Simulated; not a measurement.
The numbers below are computed, except where a source is named.
Problem. The mean radii <r> (bohr) of the occupied orbitals of an atom or ion are listed with their occupations. Code: a radial shooting solver on a logarithmic mesh with Libxc functionals. Model: scalar-relativistic Kohn-Sham, r2SCAN, spin-polarised, spherical densities, finite nucleus; meta-GGA in the generalised Kohn-Sham scheme; Fermi nuclear charge, rms radius of each element as measured or else 0.836 A^(1/3) + 0.57 fm.

orbital  occ.      <r>
1s down     1  0.01142
1s up       1  0.01142
2s up       1  0.04789
2s down     1  0.04789
2p up       3  0.04633
2p down     3  0.04633
3s up       1   0.1240
3s down     1   0.1240
3p up       3   0.1311
3p down     3   0.1311
3d up       5   0.1202
3d down     5   0.1202
4s up       1   0.2655
4s down     1   0.2656
4p up       3   0.2911
4p down     3   0.2911
4d up       5   0.3006
4d down     5   0.3006
4f up       7   0.2891
4f down     7   0.2891
5s up       1   0.5347
5s down     1   0.5329
5p up       3   0.6042
5p down     3   0.6025
5d up       5   0.6795
5d down     5   0.6784
6s up       1    1.030
6s down     1    1.037
5f up       7   0.8027
5f down     1   0.8060

Name the element and its charge. Open shells, if any, are filled with parallel spins first.

Solution. Z = 103, lawrencium, charge +15: Lr15+ in [Hg] 5f8. The 1s radius gives Z: for a bare nucleus <r> = (2 gamma + 1)/(2Z) with gamma = sqrt(1 - (Z/c)^2), 0.01126 bohr for Z = 103, and screening makes it slightly larger (0.01142 here). The occupations add up to 88, and the charge is Z minus that.

Time and hardware: the calculation behind this took 0.24 s on one thread (processor not recorded).
